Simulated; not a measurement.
Reactions of `CBC1OC1N`.

Gas-phase electronic energies from the program, PBE0-D4/def2-TZVP geometries. CCSD(T)/CBS adds triple-zeta CCSD(T) − MP2 to the extrapolated MP2 energy (def2 sets, frozen cores). This one scheme is used for every species, atoms too. For atomizations the MP2-based limit and the directly extrapolated one differ by several kJ/mol either way, and by 10 to 25 for some Ge, Se and Sn compounds, so smaller differences from it don't rank the levels. Double bonds are as drawn, so ΔE can hold a change between cis and trans. Functionals use def2-TZVPP. Open shells (•) are unrestricted, without spin–orbit coupling. Spin–orbit coupling would lower the free atoms: a little for B, C, O. One conformer a species, not always the lowest. Close contacts that the SMILES don't draw, and that count in the energies: N···B 1.74 Å in `CB[C@@H]1O[C@@H]1N`.

| reaction | r2SCAN-D4 (eV) |
| --- | --- |
| `CB[C@@H]1O[C@@H]1N` → `B/N=C\OCC` | -1.14 |
| `CB[C@@H]1O[C@@H]1N` + `NCF` → `CBNCF` + `NC1CO1` | -1.24 |
| `CB[C@@H]1O[C@@H]1N` + `FCS` → `CBSCF` + `NC1CO1` | -0.91 |
| `CB[C@@H]1O[C@@H]1N` → `BC(O)C(=C)N` | 0.19 |
| `CB[C@@H]1O[C@@H]1N` + `O=C(O)O` → `CBOC(=O)O` + `NC1CO1` | -1.05 |
| `CB[C@@H]1O[C@@H]1N` + `CC[SiH3]` → `CB[SiH2]CC` + `NC1CO1` | 0.39 |
| `CB[C@@H]1O[C@@H]1N` → `BCO/C=N/C` | 0.28 |
| `CB[C@@H]1O[C@@H]1N` + H₂ → `NC1CO1` + `BC` | 0.02 |
| `CB[C@@H]1O[C@@H]1N` + `O[SiH2][SiH3]` → `CBO[SiH2][SiH3]` + `NC1CO1` | -1.31 |
| `CB[C@@H]1O[C@@H]1N` → B• + 3 C• + 8 H• + N• + O• | 56.91 |

(1) Give the CCSD(T)/CBS values in the same order. (Best estimate.)

Largest T1 diagnostic: 0.014, for `CBOC(=O)O`.

Answers

(1) Computed: -1.03, -1.22, -0.85, 0.10, -1.04, 0.42, 0.29, 0.01, -1.29, 56.50 eV.

Wall times of runs on species here (2 to 16 atoms): PBE0-D4/def2-TZVPP single point (17 runs), 0.05 to 5.5 s each on 2 to 4 threads; CCSD(T)/def2-TZVPP single point (17 runs), 0.1 s to 18 min each on 2 to 4 threads, plus one NVIDIA H100 GPU for one of the runs. They ran on various AMD EPYC, Arm Neoverse and Intel Xeon processors (where recorded). Some hosts and some GPUs were shared with other jobs. The program was a development build.
